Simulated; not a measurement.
Kinetic energies: the exact non-interacting value of the Kohn-Sham orbitals and orbital-free approximations, in hartree. Species: Zr4+ [Kr]; O7+ 1s1; Cm+ [Rn] 5f7 7s2; Ra [Rn] 7s2. Calculated with a radial shooting solver on a logarithmic mesh with Libxc functionals: non-relativistic Kohn-Sham, exchange-only PBE, spin-polarised, spherical densities, point nucleus. Every spin shell is full or empty, so the densities are truly spherical. Functionals are evaluated on that one density, not self-consistently.

functional         Zr4+      O7+      Cm+       Ra
exact           3535.77  31.9483  28390.9  23092.7
Thomas-Fermi     3335.4   29.291    27159    22063
von Weizsacker   1584.7   31.948   9452.3   7916.2
TF + vW          4920.1   61.239    36612    29979
TF + vW/9        3511.5   32.841    28210    22942
TF + vW/5        3652.4   35.681    29050    23646
revAPBEK         3547.9   32.914    28443    23137
Thakkar          3518.6   32.741    28160    22910
Ernzerhof        3522.9   34.098    28263    22988

Cost: 4 timed runs behind this took 0.09 to 0.49 s of wall time each, on one thread (processor not recorded).
